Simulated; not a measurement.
Basis-set extrapolation for CH$_{8}$F$_{2}$N$_{2}$Si$_{2}$, SMILES `N[Si@H](F)C[Si@@H](N)F` (PBE0-D4/def2-TZVP geometry, frozen core). Multiplicity 1, RHF reference.

```json
{"": "HF", "def2-TZVPP": "-928.591434", "def2-QZVPP": "-928.627155"}
{"": "MP2 correlation", "def2-TZVPP": "-1.342717", "def2-QZVPP": "-1.453353"}
{"": "CCSD(T) correlation", "def2-TZVPP": "-1.434945", "def2-QZVPP": "not run"}
```

Energies in hartree. Use E(X) = E(∞) + A·exp(−7.88·√X) for Hartree–Fock and E(X) = E(∞) + B·X^(−2.97) for correlation, with X = 3 and 4, and add CCSD(T) minus MP2 of the smaller set to the MP2 limit.

**Question.** What is the CCSD(T) energy at the basis-set limit?

**Answer.** HF limit: -928.627155 + (-0.035721) × 0.13774 = -928.63208. MP2 limit: -1.453353 + (-0.110636) × 0.74074 = -1.53531. Higher-order term: -1.434945 − (-1.342717) = -0.09223. Total: -930.25962 hartree, 612.4 kJ/mol below CCSD(T)/def2-TZVPP.

Wall times of runs on this molecule (15 atoms): MP2/def2-QZVPP single point, 36 s; PBE0-D4/def2-TZVP relaxation, 2.7 min. They ran on one NVIDIA H100 GPU, with 2 threads of AMD EPYC 7R13. The hosts and some GPUs were shared, so the times are rough. The program was a development build.
